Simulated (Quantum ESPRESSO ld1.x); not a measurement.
Results of a calculation; reference values are marked as such.
Q: These are the eigenvalues of the occupied orbitals of an atom or ion with whole-number occupations (hartree). Level of theory: scalar-relativistic Kohn-Sham, LDA (Slater exchange, VWN5 correlation), spin-polarised, spherical densities, point nucleus (ld1.x of Quantum ESPRESSO 7.5).

1s up: -4314.72
1s down: -4314.70
2s up: -932.574
2s down: -932.175
2p up: -804.334
2p down: -803.988
3s up: -342.303
3s down: -341.832
3p up: -305.998
3p down: -305.541
3d up: -276.640
3d down: -276.082

Which element is it, and in what charge state? The configuration may be excited. Open shells, if any, are filled with parallel spins first.

A: Z = 91, protactinium, charge +65: Pa65+ in [Ar] 3d8. The list shows which subshells hold electrons but not how many an open one holds; the 1s level, -4314.7 hartree, gives Z - s = 92.9 by -(Z - s)^2/2, which with screening and relativity narrows Z to a few neighbours, and the depths of the outer levels then fix element, charge and occupations together.

Run time: the calculation behind this needed 0.65 s on one thread (processor not recorded).
